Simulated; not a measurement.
Calculated with an electronic-structure code (gas phase, PBE0-D4/def2-TZVP geometries, no zero-point term in ΔE). CCSD(T)/CBS is the MP2 limit (def2-TZVPP, def2-QZVPP) plus CCSD(T) − MP2 in def2-TZVPP, frozen cores. This one scheme is used for every species. DFT in def2-TZVPP. def2 core potentials past Kr. For Sn outer-core shells are correlated without core-valence functions, which leaves a few kJ/mol of doubt a bond. One conformer a species, not always the lowest.

`C[B](C)[SnH3]` + `N=CS` → `N=C[S][SnH3]` + `CBC`  (cleavage of the Sn–B bond)

```tsv
level	ΔE (kJ/mol)
ωB97M-V	-60.4
B2PLYP	-65.0
r2SCAN	-64.1
PBE0	-60.3
HF/def2-TZVPP	-72.8
SCS-MP2/def2-TZVPP	-62.8
MP2/def2-QZVPP	-63.7
SCS-MP2/def2-QZVPP	-65.2
```

(1) What does CCSD(T)/CBS give? (Best estimate.)

Largest T1 diagnostic among the species: 0.015.

Results:

(1) Computed: -61.2 kJ/mol. The listed levels differ from it by 0.8, -3.8, -2.9, 0.9, -11.6, -1.6, -2.5, -4.0 kJ/mol.

In def2-TZVPP, CCSD(T) changes the Hartree–Fock value by +15.2 kJ/mol (the triples alone add −0.6 kJ/mol) and MP2 changes it by +11.4 kJ/mol.

CCSD(T)/CBS has its own doubt, a few kJ/mol and more with outer-core shells, so smaller differences from it don't rank the levels.

Wall-clock times of runs on species here (6 to 13 atoms): PBE0-D4/def2-TZVPP single point (4 runs), 1.2 to 3 s each on 2 to 4 threads; PBE0-D4/def2-TZVP vibrational analysis, 88 s on 2 threads. They ran on AMD EPYC 7R13 or Arm Neoverse V2 (where recorded). Some hosts were shared with other jobs. The program was a development build.
